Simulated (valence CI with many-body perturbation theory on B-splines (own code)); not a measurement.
Valence orbitals of Fl⁸¹⁺

Level of theory: configuration interaction combined with many-body perturbation theory (CI+MBPT): five valence electrons over a frozen Dirac-Fock core [Ar] 3d10, a basis of 9 s, 9 p, 8 d, 6 f, 3 g, 1 h functions for each j, with the one-electron correlation potential Σ1 (screened to all orders), the two-electron term Σ2, the three-electron term Σ3, Breit, model QED; selected single and double excitations, second order for the rest (own B-spline code, finite nucleus).

No measured spectrum was set against this ion. As an estimate, large intervals hold to a few tenths of a per cent, small ones and those within an open d or f shell to about a per cent. Among the levels kept, up to 620 cm⁻¹ of a level comes from second order outside the variational space, and about a tenth of that is noise between levels of different J, which matters for small intervals. The start configuration was taken from a lighter ion of the sequence.

These are the spectroscopic orbitals of the CI (the correlating ones are not listed), shaped by the core and the other valence electrons. h is the expectation value of the core's Dirac-Fock operator, without the valence repulsion; Σ1 is computed up to l = 3 at one energy for each symmetry, that of its lowest orbital but kept below the first core excitation, so for empty shells it is not the orbital's own correlation shift; Breit and QED include the response of the core.

```tsv
Orbital	h (hartree)	Σ1 (cm⁻¹)	Breit (cm⁻¹)	QED (cm⁻¹)	⟨r⟩ (bohr)
4s1/2	-317.86	-20297	100627	69286	0.2049
5s1/2	-190.32	-7264	44332	31947	0.3444
6s1/2	-126.56	-3519	22933	17093	0.5214
7s1/2	-90.184	-2003	13587	10225	0.7344
4p1/2	-310.08	-23117	156826	18022	0.1989
5p1/2	-186.5	-8330	70091	8301	0.3408
6p1/2	-124.44	-4081	35959	4480	0.5195
7p1/2	-88.891	-2337	21444	2692	0.7345
4p3/2	-269.59	-15093	62188	17373	0.2314
5p3/2	-167.2	-6234	29346	8401	0.3823
6p3/2	-113.76	-3243	19327	4681	0.5700
7p3/2	-82.374	-1921	11804	2873	0.7941
4d3/2	-258.65	-19181	59798	-876	0.2180
5d3/2	-161.86	-7620	28573	-250	0.3725
6d3/2	-110.78	-3926	15914	-92.6	0.5633
4d5/2	-251.5	-16569	39051	1881	0.2257
5d5/2	-158.31	-6539	17910	1065	0.3820
6d5/2	-108.76	-3368	10108	642	0.5746
4f5/2	-240.59	-17709	29802	-2103	0.1989
5f5/2	-153.36	-5836	12600	-994	0.3593
4f7/2	-238.24	-15687	15101	-522	0.2024
5f7/2	-152.09	-5225	6475	-201	0.3634
5g7/2	-149.32		1857	-313	0.3250
5g9/2	-148.72		482	65.0	0.3272
```

Among the shells of the start configuration 4s2 4p3, Σ1 is largest in size for 4p1/2, where it is 0.034 % of h.

Lowest root of each symmetry, sizes in configuration state functions:

```
   J  Parity  Roots  Reference  Variational  Second order  Change by selected CI (cm⁻¹)  Change by second order (cm⁻¹)
 1/2    even      6         57        38219        366149                        -24594                            -11
 3/2    even      8         94        39997        647345                        -29247                            -45
 5/2    even      8        105        39999        845571                        -30584                           -102
 7/2    even      4         88        39980        824395                        -24454                           -154
 9/2    even      2         62        39994        575423                        -23933                            -77
 1/2     odd      8         29        40000        416396                        -26958                            -34
 3/2     odd     12         46        39996        762670                        -25956                            -81
 5/2     odd     13         44        39976        974450                        -39185                           -264
 7/2     odd     11         33        39998       1009769                        -39839                           -238
 9/2     odd      5         16        39992        916762                        -29170                           -251
11/2     odd      1          5        24171        451914                        -43444                            -33
```

The calculation behind this took 4 min on one thread of Arm Neoverse V1. The host was shared, so the time is rough.
